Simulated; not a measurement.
Computed with an electronic-structure code on PBE0-D4/def2-TZVP structures; ΔE is electronic, products minus reactants. CCSD(T)/CBS adds triple-zeta CCSD(T) − MP2 to the extrapolated MP2 energy (def2 sets, frozen cores). This one scheme is used for every species. DFT in def2-TZVPP. HSE06 is defined as in plane-wave codes. def2 core potentials past Kr. For Se, Sn outer-core shells are correlated without core-valence functions, which leaves a few kJ/mol of doubt a bond. Scalar relativity is left out up to krypton. One conformer a species, not always the lowest.

Reaction (formal exchange of groups at the Se–C bond): `C[Se]C=N` + `[Cl][SnH3]` → `C[Se][SnH2][Cl]` + `C=N`

```
         level  ΔE (kcal/mol)
      HSE06-D4          -22.5
      PBE-QIDH          -23.0
        revPBE          -20.5
MP2/def2-TZVPP          -23.2
```

(1) What does CCSD(T)/CBS give? (An estimate is asked.)

Largest T1 diagnostic among the species: 0.012.

## Answers

(1) The calculation gave: -25.5 kcal/mol. The listed levels differ from it by 3.0, 2.5, 5.0, 2.3 kcal/mol.

The D4 term adds −1.1 kcal/mol with B3LYP and −0.7 kcal/mol with PBE0; it sums over pairs of atoms, weighted by their polarisabilities, and B3LYP, whose exchange is more repulsive, gets the larger term. At CCSD(T), def2-SVP lies +1.1 kcal/mol from the extrapolated value and def2-TZVPP +2.9 kcal/mol. From BLYP to BHLYP (50 % exact exchange), in def2-TZVPP and without D4, ΔE moves by −2.7 kcal/mol.

B3LYP here is the variant with VWN-RPA as its local correlation; programs differ in this.

CCSD(T)/CBS has its own doubt, a few kJ/mol and more with outer-core shells, so smaller differences from it don't rank the levels.

Wall times of runs on species here (5 to 9 atoms): HSE06-D4/def2-TZVPP single point, 1.2 s on 2 threads; CCSD(T)/def2-SVP single point (4 runs), 0.6 to 11 s each on 2 to 4 threads; PBE0-D4/def2-TZVP relaxation (4 runs), 5.5 to 36 s each on 2 to 4 threads; PBE0-D4/def2-TZVP vibrational analysis (4 runs), 11 s to 2.9 min each on 2 to 4 threads. The processor was Arm Neoverse V2 (where recorded). Some hosts were shared, so the times are rough. The program was a development build.
